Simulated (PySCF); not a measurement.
A series of derivatives of [SiH3][SiH2][SiH2]P

Parent skeleton `[SiH3:1][SiH2:2][SiH2:3][PH2:4]`; one hydrogen on atom 2 is replaced by X. Hydrogens on one atom are averaged.

Calculated, not measured (PySCF 2.14): GFN2-xTB geometry, shieldings: GIAO PBE0/pcSseg-1. One averaged value for each set of equivalent atoms, single conformer, no solvent model, non-relativistic Hamiltonian.

Chemical shifts δ = σref − σ; ²⁹Si (σ = 349.16 ppm), ¹H (σ = 31.72 ppm) vs TMS; ³¹P (σ = 318.38 ppm) against H3PO4, all at this level.

Parent (X = H): Si1 -116.8, Si2 -128.3, Si3 -88.6, P4 -306.5, H(Si1) 3.55, H(Si2) 3.42, H(Si3) 4.25, H(P4) 1.09 ppm. Effects are Δδ = δ(X) − δ(H), positive for deshielding.

Known members:
```csv
X,Si1,Si2,Si3,P4,H(Si1),H(Si2),H(Si3),H(P4)
SCH3,+2.8,+79.1,+0.3,-6.8,+0.02,+1.51,+0.10,-0.05
isopropenyl,+2.9,+56.1,-1.5,-5.4,+0.01,+0.81,-0.30,-0.19
CH2F,+2.9,+44.1,-0.8,-4.8,+0.07,+0.47,-0.07,+0.27
NHSiH3,+1.0,+82.2,-7.1,-13.6,-0.07,+2.03,-0.30,-0.14
N-pyrrolyl,+4.0,+100.7,-1.5,+5.5,-0.05,+2.20,-0.12,+0.01
```

Four more derivatives gave (Δδ, ppm):
```tsv
compound	Si1	Si2	Si3	P4	H(Si1)	H(Si2)	H(Si3)	H(P4)
1	-2.7	+70.4	-4.2	+6.1	-0.10	+0.50	-0.13	+0.20
2	-0.5	+73.8	-3.5	+1.4	-0.01	-0.17	-0.18	-0.33
3	-14.9	+100.4	-6.0	-12.7	-0.21	+1.87	-0.14	-0.45
4	-0.8	+59.3	-3.9	-5.0	-0.08	+0.54	-0.04	-0.09
```

Their substituents are C2H5, NMe2, cPr, tBu. Which is which?

Answers

1: X = tBu (CC(C)(C)[Si@@H]([SiH3])[SiH2]P); 2: X = cPr ([SiH3][Si@H]([SiH2]P)C1CC1); 3: X = NMe2 (CN(C)[Si@@H]([SiH3])[SiH2]P); 4: X = C2H5 (CC[Si@H]([SiH3])[SiH2]P).

Experimental scales use liquid or dissolved standards, which lie at an offset from isolated H3PO4.

Cost: 10 timed runs behind this (PBE0/pcSseg-1 NMR shielding; inputs of 13 to 25 atoms) needed 23 s to 2 min of wall time each (median 74 s), on one thread of Arm Neoverse N1. The hosts were shared, so the times are rough.
